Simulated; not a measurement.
Reaction (atomization): `C1CC[C@H]2CCCC[C@@H]2C1` → 10 C• + 18 H•

Computed with an electronic-structure code on PBE0-D4/def2-TZVP structures; ΔE is electronic, products minus reactants. CCSD(T)/CBS is the MP2 limit (def2-TZVPP, def2-QZVPP) plus CCSD(T) − MP2 in def2-TZVPP, frozen cores. This one scheme is used for every species, atoms too. For atomizations the MP2-based limit and the directly extrapolated one differ by several kJ/mol either way, and by 10 to 25 for some Ge, Se and Sn compounds, so smaller differences from it don't rank the levels. No spin–orbit coupling; open shells (•) take unrestricted orbitals. Spin–orbit coupling would lower the free atoms: a little for C.

```json
{"species": "`C1CC[C@H]2CCCC[C@@H]2C1`", "CCSD/def2-SVP energy (Eh)": "-390.44020"}
{"species": "C•", "CCSD/def2-SVP energy (Eh)": "-37.71440"}
{"species": "H•", "CCSD/def2-SVP energy (Eh)": "-0.49928"}
```

Q: Work out ΔE.

A: ΔE = 18 × (-0.49928) + 10 × (-37.71440) − (-390.44020) = 4.30916 Eh = +117.26 eV. CCSD(T)/CBS gives +122.26 eV.

Largest T1 diagnostic among the species: 0.009.

At CCSD(T), def2-SVP lies −3.90 eV from the extrapolated value and def2-TZVPP −2.47 eV: correlation converges slowly with the basis, and small sets miss more of it in the bonded molecule than in its fragments. From BLYP to BHLYP (50 % exact exchange), in def2-TZVPP and without D4, ΔE moves by −0.81 eV: exact exchange takes away binding that semilocal exchange gives to molecules.

Wall-clock times of runs on species here (28 atoms): CCSD(T)/def2-SVP single point, 4.3 s; PBE0-D4/def2-TZVPP single point, 8.5 s; MP2/def2-QZVPP single point, 24 s; PBE0-D4/def2-TZVP relaxation, 25 s; CCSD(T)/def2-TZVPP single point, 2.2 min. They ran on one NVIDIA H100 GPU, with 4 threads of AMD EPYC 7R13. The hosts and some GPUs were shared with other jobs. The program was a development build.
